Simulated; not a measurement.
Reactions of C2H2N2O2Sn, SMILES `O=C=[N][SnH2][N]=C=O`.

Program: an electronic-structure code. Geometries: PBE0-D4/def2-TZVP. ΔE: electronic, gas phase. CBS: MP2 limit from def2 TZ/QZ plus the TZ coupled-cluster correction, frozen cores. This one scheme is used for every species, atoms too. For atomizations the MP2-based limit and the directly extrapolated one differ by several kJ/mol either way, and by 10 to 25 for some Ge, Se and Sn compounds, so smaller differences from it don't rank the levels. Open shells (•) are unrestricted, without spin–orbit coupling. Spin–orbit coupling would lower the free atoms: a little for C, O; strongly for Sn. def2 core potentials past Kr. For Sn outer-core shells are correlated without core-valence functions, so the limit isn't a true one: a few kJ/mol of doubt a bond, and 10 to 20 or more in all where bonds break to atoms. One conformer a species, not always the lowest.

Task: Order these by ΔE at CCSD(T)/CBS, lowest first. (An estimate is asked.)
A. `O=C=[N][SnH2][N]=C=O` + CH₄ → `[CH3][SnH2][N]=C=O` + `N=C=O`
B. `O=C=[N][SnH2][N]=C=O` + HCl → `O=C=[N][SnH2][Cl]` + `N=C=O`
C. `O=C=[N][SnH2][N]=C=O` + H–F → `O=C=[N][SnH2][F]` + `N=C=O`
D. `O=C=[N][SnH2][N]=C=O` → 2 C• + 2 H• + 2 N• + 2 O• + Sn•
E. `O=C=[N][SnH2][N]=C=O` + H₂ → `O=C=[N][SnH3]` + `N=C=O`
F. `O=C=[N][SnH2][N]=C=O` → `[N]=C=O`• + `O=C=[N][SnH2]`•

Result: B (-0.43 eV), C (-0.04 eV), E (+0.36 eV), A (+0.65 eV), F (+4.20 eV), D (+40.10 eV).

Largest T1 diagnostic: 0.026, for `[N]=C=O`•, so its coupled-cluster energy is less sure.

Wall times of runs on species here (2 to 10 atoms): PBE0-D4/def2-TZVP relaxation (12 runs), 0.15 s to 4.1 min each on 2 to 4 threads, plus one NVIDIA H100 GPU for one of the runs; PBE0-D4/def2-TZVP vibrational analysis (12 runs), 0.15 s to 2.9 min each on 2 to 4 threads, plus one NVIDIA H100 GPU for one of the runs. They ran on various AMD EPYC, Arm Neoverse and Intel Xeon processors (where recorded). Some hosts and some GPUs were shared, so the times are rough. The program was a development build.
